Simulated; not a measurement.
Born–Oppenheimer molecular dynamics of Cl$_{3}$Ge$_{2}$H$_{5}$O (11 atoms, charge 0, multiplicity 1). It starts at the highest image of a converged band. Of that band: A structure lower than the last end lies on the path between it and the top, so the climb from that side starts below the end, which may itself be a saddle point or a shallow side well. Neighbouring images differ by up to 1.7 eV, so the band resolves the path poorly. A vibrational analysis at the climbing image gives one clearly imaginary mode, 1152i cm⁻¹: a first-order saddle point.

These are results of an electronic-structure code, RKS PBE/def2-SVP, not measurements.

```yaml
ensemble: NVE (velocity Verlet)
time_step: 0.5 fs
steps_asked: 200
starting_velocities_drawn_for: 300 K
seed: 7039
```

Frames 2.5 fs apart, positions in Å, forces in eV/Å.

Velocities at 55.0 fs (Å/ps):

```
Ge -1.93 -0.78 5.88
Ge -0.39 0.47 -5.54
H 13.56 -0.79 1.10
H -11.64 -6.47 0.08
H 7.37 10.09 -21.16
Cl -2.16 1.13 6.17
Cl -5.52 2.62 -3.46
Cl 1.76 -6.86 -2.08
O 18.81 6.76 0.08
H 5.80 0.09 -9.14
H 61.52 21.56 -19.43
```

```xyz
11
Properties=species:S:1:pos:R:3:forces:R:3 time_fs=55.0 energy_less_start_eV=-0.815 T=1001
Ge 0.214 0.251 0.112 -0.80 0.50 0.47
Ge -0.284 0.173 2.721 0.16 0.18 -1.07
H -1.819 0.301 2.994 0.34 -0.18 -0.14
H 0.433 -1.127 3.145 -0.17 -0.06 0.13
H 0.460 1.359 3.325 0.18 0.47 0.33
Cl 1.166 0.569 -1.904 -0.02 -0.05 0.80
Cl -1.718 1.452 -0.379 0.63 -0.64 0.10
Cl 0.356 -1.983 0.247 -0.14 -0.11 -0.51
O 2.326 1.522 0.893 -0.05 -0.14 0.46
H 3.147 1.399 0.353 -0.44 -0.05 0.73
H 2.493 1.397 1.873 0.29 0.07 -1.31
11
Properties=species:S:1:pos:R:3:forces:R:3 time_fs=57.5 energy_less_start_eV=-0.884 T=1060
Ge 0.208 0.249 0.127 -0.90 0.34 0.23
Ge -0.284 0.174 2.707 0.96 0.40 -0.83
H -1.780 0.295 2.993 -0.27 -0.08 -0.07
H 0.399 -1.143 3.149 -0.13 0.07 0.09
H 0.482 1.395 3.281 -0.04 0.06 0.17
Cl 1.160 0.571 -1.888 0.00 -0.04 0.82
Cl -1.731 1.458 -0.387 0.72 -0.70 0.17
Cl 0.360 -2.000 0.241 -0.16 0.08 -0.48
O 2.372 1.538 0.894 -0.89 0.13 -0.67
H 3.155 1.398 0.345 0.35 -0.12 -0.28
H 2.656 1.451 1.804 0.35 -0.12 0.85
11
Properties=species:S:1:pos:R:3:forces:R:3 time_fs=60.0 energy_less_start_eV=-0.868 T=1046
Ge 0.203 0.248 0.141 -0.97 0.18 -0.02
Ge -0.284 0.176 2.692 1.54 0.70 -0.57
H -1.756 0.283 2.988 -0.69 0.01 -0.03
H 0.358 -1.157 3.158 -0.04 0.14 0.05
H 0.502 1.435 3.247 -0.29 -0.38 0.02
Cl 1.155 0.574 -1.871 0.02 -0.03 0.84
Cl -1.743 1.463 -0.396 0.81 -0.76 0.25
Cl 0.364 -2.017 0.235 -0.18 0.26 -0.43
O 2.416 1.556 0.892 -0.16 -0.01 0.29
H 3.179 1.389 0.322 0.20 -0.11 -0.71
H 2.836 1.500 1.770 -0.25 0.00 0.32
11
Properties=species:S:1:pos:R:3:forces:R:3 time_fs=62.5 energy_less_start_eV=-0.815 T=1001
Ge 0.196 0.246 0.157 -1.01 0.02 -0.27
Ge -0.283 0.178 2.677 1.22 0.82 -0.30
H -1.771 0.272 2.980 -0.42 0.05 -0.12
H 0.314 -1.162 3.170 0.07 0.12 0.03
H 0.505 1.454 3.215 -0.35 -0.50 0.01
Cl 1.149 0.577 -1.852 0.06 -0.01 0.83
Cl -1.754 1.467 -0.403 0.88 -0.81 0.31
Cl 0.368 -2.034 0.228 -0.21 0.44 -0.39
O 2.460 1.573 0.892 1.88 -0.32 0.86
H 3.209 1.376 0.263 -0.92 0.14 0.06
H 2.999 1.548 1.752 -1.19 0.05 -1.02
11
Properties=species:S:1:pos:R:3:forces:R:3 time_fs=65.0 energy_less_start_eV=-0.857 T=1036
Ge 0.188 0.245 0.171 -1.05 -0.12 -0.54
Ge -0.281 0.181 2.661 0.34 0.64 -0.10
H -1.808 0.264 2.964 0.20 0.05 -0.27
H 0.275 -1.160 3.184 0.16 0.06 0.02
H 0.489 1.444 3.184 -0.19 -0.25 0.13
Cl 1.144 0.579 -1.831 0.10 0.01 0.82
Cl -1.763 1.469 -0.411 0.94 -0.85 0.37
Cl 0.371 -2.050 0.220 -0.23 0.61 -0.34
O 2.509 1.589 0.894 1.09 -0.29 -0.18
H 3.190 1.369 0.204 -0.79 0.14 0.09
H 3.098 1.598 1.685 -0.56 0.01 -0.01
11
Properties=species:S:1:pos:R:3:forces:R:3 time_fs=67.5 energy_less_start_eV=-0.838 T=1021
Ge 0.180 0.244 0.186 -1.08 -0.26 -0.79
Ge -0.279 0.184 2.645 -0.40 0.19 0.00
H -1.836 0.259 2.934 0.56 0.06 -0.34
H 0.244 -1.155 3.200 0.21 0.03 0.00
H 0.461 1.420 3.161 0.10 0.24 0.32
Cl 1.139 0.582 -1.810 0.15 0.03 0.79
Cl -1.770 1.470 -0.417 0.99 -0.88 0.42
Cl 0.374 -2.065 0.211 -0.26 0.76 -0.30
O 2.563 1.604 0.896 -1.22 -0.09 -0.90
H 3.129 1.370 0.147 0.11 -0.10 -0.52
H 3.170 1.649 1.621 0.84 0.04 1.32
11
Properties=species:S:1:pos:R:3:forces:R:3 time_fs=70.0 energy_less_start_eV=-0.836 T=1019
Ge 0.171 0.242 0.200 -1.06 -0.39 -1.01
Ge -0.277 0.188 2.629 -0.51 -0.11 0.13
H -1.832 0.257 2.883 0.45 0.07 -0.31
H 0.226 -1.148 3.215 0.22 0.04 -0.05
H 0.439 1.410 3.156 0.26 0.51 0.41
Cl 1.134 0.585 -1.787 0.22 0.06 0.75
Cl -1.776 1.469 -0.423 1.02 -0.91 0.46
Cl 0.377 -2.078 0.203 -0.29 0.90 -0.25
O 2.612 1.618 0.895 -0.32 -0.04 0.20
H 3.068 1.367 0.066 0.17 0.07 0.24
H 3.277 1.701 1.615 -0.16 -0.20 -0.57
11
Properties=species:S:1:pos:R:3:forces:R:3 time_fs=72.5 energy_less_start_eV=-0.789 T=978
Ge 0.161 0.240 0.212 -1.02 -0.49 -1.24
Ge -0.275 0.191 2.614 0.13 0.10 0.45
H -1.803 0.260 2.814 -0.07 0.08 -0.21
H 0.220 -1.138 3.228 0.21 0.08 -0.10
H 0.431 1.427 3.176 0.09 0.23 0.25
Cl 1.130 0.588 -1.762 0.28 0.09 0.69
Cl -1.780 1.466 -0.428 1.03 -0.93 0.50
Cl 0.379 -2.090 0.193 -0.33 1.01 -0.20
O 2.661 1.633 0.894 0.15 -0.13 0.05
H 3.018 1.369 0.001 0.14 0.32 1.12
H 3.379 1.741 1.583 -0.61 -0.37 -1.31
11
Properties=species:S:1:pos:R:3:forces:R:3 time_fs=75.0 energy_less_start_eV=-0.803 T=990
Ge 0.149 0.238 0.224 -0.97 -0.58 -1.50
Ge -0.273 0.195 2.599 0.88 0.54 0.90
H -1.778 0.267 2.732 -0.58 0.08 -0.11
H 0.227 -1.124 3.234 0.17 0.09 -0.12
H 0.428 1.457 3.209 -0.19 -0.25 -0.03
Cl 1.126 0.591 -1.737 0.33 0.12 0.62
Cl -1.783 1.462 -0.433 1.02 -0.94 0.54
Cl 0.380 -2.101 0.183 -0.36 1.10 -0.15
O 2.709 1.646 0.893 -1.58 -0.13 -0.37
H 2.979 1.387 -0.008 0.48 0.09 0.20
H 3.454 1.761 1.484 0.81 -0.12 0.04
11
Properties=species:S:1:pos:R:3:forces:R:3 time_fs=77.5 energy_less_start_eV=-0.805 T=992
Ge 0.138 0.235 0.235 -0.89 -0.66 -1.77
Ge -0.270 0.199 2.584 0.89 0.83 1.28
H -1.784 0.279 2.643 -0.48 0.03 -0.06
H 0.244 -1.105 3.234 0.11 0.04 -0.12
H 0.414 1.474 3.241 -0.33 -0.47 -0.22
Cl 1.122 0.594 -1.710 0.38 0.14 0.53
Cl -1.783 1.457 -0.436 0.98 -0.94 0.56
Cl 0.381 -2.109 0.174 -0.40 1.17 -0.10
O 2.752 1.660 0.892 -1.41 0.10 0.64
H 2.966 1.410 -0.006 0.49 -0.19 -0.91
H 3.569 1.774 1.381 0.66 -0.06 0.16
11
Properties=species:S:1:pos:R:3:forces:R:3 time_fs=80.0 energy_less_start_eV=-0.798 T=986
Ge 0.125 0.231 0.244 -0.81 -0.73 -2.00
Ge -0.267 0.203 2.571 0.21 0.82 1.44
H -1.817 0.292 2.551 0.13 -0.07 0.02
H 0.267 -1.083 3.226 0.05 -0.05 -0.10
H 0.382 1.464 3.261 -0.27 -0.30 -0.21
Cl 1.120 0.597 -1.683 0.44 0.17 0.40
Cl -1.782 1.450 -0.439 0.93 -0.92 0.56
Cl 0.381 -2.115 0.163 -0.44 1.21 -0.06
O 2.791 1.673 0.892 1.22 -0.05 0.08
H 2.980 1.426 -0.044 -0.10 0.15 0.33
H 3.713 1.781 1.284 -1.37 -0.23 -0.49
11
Properties=species:S:1:pos:R:3:forces:R:3 time_fs=82.5 energy_less_start_eV=-0.755 T=949
Ge 0.112 0.227 0.252 -0.72 -0.79 -2.17
Ge -0.264 0.209 2.558 -0.48 0.47 1.36
H -1.843 0.301 2.461 0.59 -0.16 0.15
H 0.293 -1.065 3.213 -0.01 -0.12 -0.08
H 0.334 1.438 3.270 -0.05 0.17 -0.01
Cl 1.118 0.601 -1.655 0.52 0.20 0.25
Cl -1.780 1.441 -0.440 0.85 -0.90 0.55
Cl 0.381 -2.120 0.153 -0.47 1.23 -0.02
O 2.833 1.687 0.892 1.30 -0.28 -0.99
H 2.989 1.449 -0.068 -0.54 0.24 0.78
H 3.788 1.777 1.164 -0.98 -0.07 0.17
```

Of the whole run (100 fs, mean temperature of the second half 972 K): The conserved energy stayed within 0.062 meV per atom of its start (net change 0.025 meV per atom), so the integration is sound. The kinetic energy rose, since the run started high on the potential surface and went downhill. It ends in pieces (Cl3Ge2H3 + H2O), so much of that is their flight and rotation, not heat. A run of 0.1 ps of so small a system gives no equilibrium averages. The orbitals stay closed-shell, which can raise the energy where a bond breaks towards radicals; this wasn't checked here.

Time of the run: 2.4 min on 4 threads of AMD EPYC 9R45 96-Core Processor (Zen 5), with other jobs on the host, peak memory 0.29 GiB.
